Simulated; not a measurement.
Fractional charge and spin in the 6p shell of mendelevium: the spin-up occupation runs from 2 to 3 and the spin-down occupation from 2 to 3; the fullest corner is Md+, [Hg] 5f(up 6.5, down 6.5) 7s(up 0.5, down 0.5) 6p(up 3, down 3). All-electron calculation, scalar-relativistic Kohn-Sham, PBE, spin-polarised, spherical densities, finite nucleus; Fermi nuclear charge, rms radius of each element as measured or else 0.836 A^(1/3) + 0.57 fm. Program: a radial shooting solver on a logarithmic mesh with Libxc functionals. Energy (eV) minus the two flat planes that join the four corners (they meet along the diagonal where the two added fractions sum to one electron); zero is where a piecewise linear energy would lie.

down \ up       2    2.25     2.5    2.75       3
2           0.000  -1.170  -1.553  -1.160   0.000
2.25       -1.170  -1.505  -1.066   0.139  -1.091
2.5        -1.553  -1.066   0.185  -1.001  -1.446
2.75       -1.160   0.139  -1.001  -1.402  -1.077
3           0.000  -1.091  -1.446  -1.077   0.000

Corners above the fullest one (they belong to Md2+ and the next ion): (up 3, down 2) 37.869 eV, (up 2, down 3) 37.869 eV, (up 2, down 2) 88.492 eV. With half an added electron in each spin the energy lies 0.185 eV from the planes, and with half an added electron in spin up alone -1.553 eV. The planes are only a guide here: the flat-plane condition holds for ground states with one frontier orbital, while this shell lies below other occupied shells, so the corners above the fullest one are inner-hole states and not the ground states of those ions.

Cost: 15 timed runs behind this took 0.44 to 0.48 s of wall time each (median 0.46 s), on one thread (processor not recorded).
